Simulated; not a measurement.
Reactions of `BC[SiH2][SiH3]`.

Isolated molecules relaxed with PBE0-D4/def2-TZVP; ΔE leaves out vibrations. CCSD(T)/CBS adds triple-zeta CCSD(T) − MP2 to the extrapolated MP2 energy (def2 sets, frozen cores). This one scheme is used for every species. Triplets are unrestricted, without spin–orbit coupling. For Ge outer-core shells are correlated without core-valence functions, which leaves a few kJ/mol of doubt a bond. Scalar relativity is left out up to krypton. Each species was taken in one conformer, which may not be the lowest.

```tsv
reaction	MP2/CBS(def2) (eV)	CCSD/CBS(def2) (eV)
`BC[SiH2][SiH3]` + `B[CH](F)[GeH3]` → `B[CH]([SiH3])[GeH3]` + `BC[SiH2]F`	-2.95	-2.78
`BC[SiH2][SiH3]` + `CNBO` → `BC[SiH2]O` + `CNB[SiH3]`	0.33	0.34
`BC[SiH2][SiH3]` + `FC1NCO1` → `FC1OCN1[SiH3]` + `BC[SiH3]`	-0.58	-0.52
`BC[SiH2][SiH3]` + `BCCl` → `BCB` + `[SiH3][SiH2]CCl`	0.07	0.07
`BC[SiH2][SiH3]` + `C[SiH](O)S[SiH3]` → `BC[SiH2]S[SiH3]` + `C[SiH](O)[SiH3]`	0.22	0.24
`BC[SiH2][SiH3]` → `C[SiH2]B[SiH3]`	0.64	0.54
`BC[SiH2][SiH3]` + `NCF` → `NC(F)[SiH3]` + `BC[SiH3]`	0.25	0.28
`BC[SiH2][SiH3]` → `B[SiH2][SiH3]` + `[CH2]` (triplet)	5.49	5.14
`BC[SiH2][SiH3]` → `B[SiH2]C[SiH3]`	0.45	0.41
`BC[SiH2][SiH3]` → `BC[SiH3]` + `[SiH2]`	2.60	2.39
```

Problem. Give the CCSD(T)/CBS values in the same order. (An estimate is asked.)

Solution. The calculation gave: -2.73, 0.35, -0.50, 0.07, 0.23, 0.55, 0.29, 5.27, 0.44, 2.45 eV.

Largest T1 diagnostic: 0.014, for `B[SiH2][SiH3]`.

Wall-clock times of runs on species here (3 to 14 atoms): PBE0-D4/def2-TZVP relaxation (23 runs), 1.3 s to 2.1 min each; PBE0-D4/def2-TZVP vibrational analysis (16 runs), 0.9 s to 3.5 min each. They ran on 2 to 4 threads of various AMD EPYC, Arm Neoverse and Intel Xeon processors (where recorded). Some hosts were shared, so the times are rough. The program was a development build.
